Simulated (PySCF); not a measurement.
## MLi for M along the halogens

PBE0 with double-zeta basis sets in PySCF, for the lowest determinant that a PBE0 search found; no spin–orbit coupling. De refers to high-spin ground-configuration atoms. A positive dipole means M(−)Li(+).

| M | basis | state (unpaired electrons) | Re (Å) | ωe (cm⁻¹) | De (eV) | μ (D) |
| --- | --- | --- | --- | --- | --- | --- |
| F | cc-pVDZ | singlet (closed shell) | 1.578 | 982 | 5.56 | 6.15 |
| Br | cc-pVDZ/cc-pVDZ-PP | singlet (closed shell) | 2.211 | 548 | 4.14 | 7.10 |
| I | def2-SVP | singlet (closed shell) | 2.384 | 500 | 3.70 | 7.31 |
| At | cc-pVDZ/cc-pVDZ-PP | singlet (closed shell) | 2.501 | 464 | 3.38 | 6.89 |

The shortest bond is that of LiF (1.578 Å), the longest that of LiAt (2.501 Å). LiF is bound most strongly (5.56 eV) and LiAt least (3.38 eV).

The rows differ in basis set, which adds steps of its own.

Down a group the atoms grow and get heavier, so bonds lengthen and wavenumbers fall; this series shows no clear exception.

Spin–orbit coupling is left out, which matters for elements this heavy, above all for dissociation energies.
